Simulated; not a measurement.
**Worked example: C2H2BF + C2H5Cl → C2H3B + C2H4ClF**

Species: C2H2BF `C#CBF`, singlet; C2H5Cl (chloroethane) `CCCl`, singlet; C2H3B `BC#C`, singlet; C2H4ClF (1-chloro-1-fluoroethane) `CC(F)Cl`, singlet. The partners trade F for H: B–F and C–H bonds give way to B–H and C–F.

Shapes, held fixed at every level: PBE0-D4/def2-TZVP. Programs: an electronic-structure code. Electronic energies: no zero-point or thermal term.

At CCSD(T)/CBS estimate; 1 Eh = 2625.50 kJ/mol:

```
species  energy (Eh)
 C2H2BF  -201.883732
 C2H5Cl  -538.896553
  C2H3B  -102.618993
C2H4ClF  -638.081656
```

**Question.** Work out ΔE of the reaction at this level.

**Answer.** 
1. Products less reactants: (-102.618993) + (-638.081656) − [(-201.883732) + (-538.896553)] = 0.079636 Eh = +209.1 kJ/mol.

Other levels give +199.5 (wB97X-V/def2-TZVPP) to +215.5 kJ/mol (MP2/def2-TZVPP). No measured value is set beside it here. The CBS estimate extrapolates MP2 from def2-TZVPP and def2-QZVPP and adds CCSD(T) − MP2 in the triple-zeta set, cores frozen.

Time and hardware: 23 of the runs behind this (inputs of 6 to 8 atoms) needed 0.85 to 86 s of wall time each (median 6 s), on 2 threads of Arm Neoverse V1 (where recorded). Some hosts were shared, so the times are rough. The program was a development build.
